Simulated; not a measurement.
Reactions of `[SiH3][CH2][AlH][Br]`.

Gas-phase electronic energies from the program, PBE0-D4/def2-TZVP geometries. CCSD(T)/CBS adds triple-zeta CCSD(T) − MP2 to the extrapolated MP2 energy (def2 sets, frozen cores). This one scheme is used for every species. DFT in def2-TZVPP. Elements past krypton have def2 core potentials. For Br, Sn outer-core shells are correlated without core-valence functions, which leaves a few kJ/mol of doubt a bond. Scalar relativity is left out up to krypton. One conformer a species, not always the lowest.

| reaction | CCSD(T)/CBS(def2) (kcal/mol) |
| --- | --- |
| `[SiH3][CH2][AlH][Br]` + `CBN` → `CBNC[SiH3]` + `[AlH2][Br]` | 25.5 |
| `[SiH3][CH2][AlH][Br]` + `BB(C)OC` → `C[O][AlH][Br]` + `BB(C)C[SiH3]` | -2.2 |
| `[SiH3][CH2][AlH][Br]` + `[NH2][Sn][OH]` → `[NH2][Sn][O][SiH3]` + `[CH3][AlH][Br]` | -24.0 |
| `[SiH3][CH2][AlH][Br]` + `FB(F)[SiH3]` → `[SiH3][CH2][AlH][SiH3]` + `FB(F)Br` | 21.1 |
| `[SiH3][CH2][AlH][Br]` + `COB[SiH3]` → `[SiH3]BO[SiH3]` + `C[CH2][AlH][Br]` | ? |
| `[SiH3][CH2][AlH][Br]` + `CSC(C)F` → `CC(F)S[SiH3]` + `C[CH2][AlH][Br]` | -6.7 |
| `[SiH3][CH2][AlH][Br]` + `CO[SiH2]N` → `[CH3][AlH][Br]` + `N[SiH2]OC[SiH3]` | 7.2 |
| `[SiH3][CH2][AlH][Br]` + `[OH][AlH2]` → `[AlH2][O]C[SiH3]` + `[AlH2][Br]` | 33.1 |
| `[SiH3][CH2][AlH][Br]` + `B[SiH2]N` → `B[SiH2]N[SiH3]` + `[CH3][AlH][Br]` | ? |
| `[SiH3][CH2][AlH][Br]` + `[NH2][AlH][NH2]` → `[NH2][AlH][CH2][SiH3]` + `[NH2][AlH][Br]` | ? |

Task: Fill in the missing values. (Estimate.)

Result: the program gave: `[SiH3][CH2][AlH][Br]` + `COB[SiH3]` → `[SiH3]BO[SiH3]` + `C[CH2][AlH][Br]`: -24.4 kcal/mol; `[SiH3][CH2][AlH][Br]` + `B[SiH2]N` → `B[SiH2]N[SiH3]` + `[CH3][AlH][Br]`: -10.6 kcal/mol; `[SiH3][CH2][AlH][Br]` + `[NH2][AlH][NH2]` → `[NH2][AlH][CH2][SiH3]` + `[NH2][AlH][Br]`: -1.8 kcal/mol.

Largest T1 diagnostic: 0.017, for `[NH2][Sn][OH]`.

Wall-clock times of runs on species here (4 to 15 atoms): PBE0-D4/def2-TZVPP single point (27 runs), 0.7 to 6 s each on 2 to 4 threads; CCSD(T)/def2-TZVPP single point (27 runs), 2.9 s to 9.7 min each on 2 to 4 threads, plus one NVIDIA H100 GPU for 2 of the runs. They ran on various AMD EPYC, Arm Neoverse and Intel Xeon processors (where recorded). Some hosts and some GPUs were shared, and the program was a development build.
